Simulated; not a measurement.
The numbers below are computed, except where a source is named.
Task: Mean orbital radii <r> (bohr) of the americium ion Am2+, [Rn] 5f7, of relativity; Dirac values are averaged over j with weights 2j + 1. Spin-unpolarised spherical Kohn-Sham, PBE, point nucleus unless stated (finite: rms radius 5.9048 fm), a radial shooting solver on a logarithmic mesh with Libxc functionals. A level marked "c x" has the speed of light scaled by that factor and shares open shells by 2j + 1; other Dirac levels either fill j = l - 1/2 first or share by 2j + 1.

| shell | non-rel. |
|---|---|
| 3p | 0.1565 |
| 3d | 0.1354 |
| 4s | 0.3505 |
| 4p | 0.3494 |
| 4d | 0.3443 |
| 4f | 0.3286 |
| 5s | 0.7178 |
| 5p | 0.7464 |
| 5d | 0.8247 |
| 6s | 1.627 |
| 6p | 1.834 |
| 5f | 1.196 |

Give the values at the level "Dirac, c x 0.85".

Result: 
shell  Dirac, c x 0.85  change of magnitude (%)
3p              0.1387                   -11.42
3d              0.1321                    -2.45
4s              0.2806                   -19.95
4p              0.3162                    -9.50
4d              0.3401                    -1.22
4f              0.3377                    +2.76
5s              0.5820                   -18.91
5p              0.6838                    -8.39
5d              0.8297                    +0.61
6s               1.273                   -21.79
6p               1.669                    -9.01
5f               1.413                   +18.15

Of two timed runs behind this, the shorter needed 0.15 s of wall time and the longer 0.26 s, on one thread (processor not recorded).
